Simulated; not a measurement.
Reactions of C$_{2}$H$_{8}$AlNSi, SMILES `N=[CH][AlH][CH2][SiH3]`.

Calculated with an electronic-structure code (gas phase, PBE0-D4/def2-TZVP geometries, no zero-point term in ΔE). CCSD(T)/CBS adds triple-zeta CCSD(T) − MP2 to the extrapolated MP2 energy (def2 sets, frozen cores). This one scheme is used for every species. Functionals use def2-TZVPP. B3LYP here is the variant with VWN-RPA as its local correlation; programs differ in this. Elements past krypton have def2 core potentials. For In, Te outer-core shells are correlated without core-valence functions, which leaves a few kJ/mol of doubt a bond. Each species was taken in one conformer, which may not be the lowest.

```json
{"reaction": "`N=[CH][AlH][CH2][SiH3]` + `OCS` → `OCSC[SiH3]` + `N=[CH][AlH2]`", "CCSD(T)/CBS(def2) (eV)": "0.54"}
{"reaction": "`N=[CH][AlH][CH2][SiH3]` + `[CH3][In]([NH2])[OH]` → `[CH3][In]([NH2])[O][SiH3]` + `[CH3][AlH][CH]=N`", "CCSD(T)/CBS(def2) (eV)": "-1.06"}
{"reaction": "`N=[CH][AlH][CH2][SiH3]` + H–F → `[F][AlH][CH2][SiH3]` + `C=N`", "CCSD(T)/CBS(def2) (eV)": "?"}
{"reaction": "`N=[CH][AlH][CH2][SiH3]` + H₂O → `N=[CH][AlH][OH]` + `C[SiH3]`", "CCSD(T)/CBS(def2) (eV)": "-1.32"}
{"reaction": "`N=[CH][AlH][CH2][SiH3]` + NH₃ → `N=[CH][AlH][NH2]` + `C[SiH3]`", "CCSD(T)/CBS(def2) (eV)": "-0.89"}
{"reaction": "`N=[CH][AlH][CH2][SiH3]` + H₂Te → `[SiH3][CH2][AlH][TeH]` + `C=N`", "CCSD(T)/CBS(def2) (eV)": "-1.46"}
{"reaction": "`N=[CH][AlH][CH2][SiH3]` + `OPS` → `OP([SiH3])S` + `[CH3][AlH][CH]=N`", "CCSD(T)/CBS(def2) (eV)": "0.01"}
{"reaction": "`N=[CH][AlH][CH2][SiH3]` + CH₄ → `[CH3][AlH][CH]=N` + `C[SiH3]`", "CCSD(T)/CBS(def2) (eV)": "?"}
{"reaction": "`N=[CH][AlH][CH2][SiH3]` + `[CH3][AlH][OH]` → `[CH3][AlH][O]C[SiH3]` + `N=[CH][AlH2]`", "CCSD(T)/CBS(def2) (eV)": "?"}
{"reaction": "`N=[CH][AlH][CH2][SiH3]` + `NN[SiH3]` → `NN([SiH3])[SiH3]` + `[CH3][AlH][CH]=N`", "CCSD(T)/CBS(def2) (eV)": "-0.47"}
```

(1) Fill in the missing values. (Best estimate.)

Largest T1 diagnostic: 0.015, for `[CH3][In]([NH2])[OH]`.

Answers

(1) Computed: `N=[CH][AlH][CH2][SiH3]` + H–F → `[F][AlH][CH2][SiH3]` + `C=N`: -2.07 eV; `N=[CH][AlH][CH2][SiH3]` + CH₄ → `[CH3][AlH][CH]=N` + `C[SiH3]`: +0.18 eV; `N=[CH][AlH][CH2][SiH3]` + `[CH3][AlH][OH]` → `[CH3][AlH][O]C[SiH3]` + `N=[CH][AlH2]`: +1.42 eV.

Wall times of runs on species here (2 to 14 atoms): PBE0-D4/def2-TZVPP single point (24 runs), 0.15 to 4.5 s each on 2 to 4 threads, plus one NVIDIA H100 GPU for one of the runs; PBE0-D4/def2-TZVP relaxation (24 runs), 0.76 to 68 s each on 2 to 4 threads, plus one NVIDIA H100 GPU for one of the runs; CCSD(T)/def2-TZVPP single point (24 runs), 0.25 s to 17 min each on 2 to 4 threads, plus one NVIDIA H100 GPU for one of the runs; PBE0-D4/def2-TZVP vibrational analysis (21 runs), 0.8 s to 2.7 min each on 2 to 4 threads, plus one NVIDIA H100 GPU for one of the runs. They ran on various AMD EPYC, Arm Neoverse and Intel Xeon processors (where recorded). Some hosts and some GPUs were shared, so the times are rough. The program was a development build.
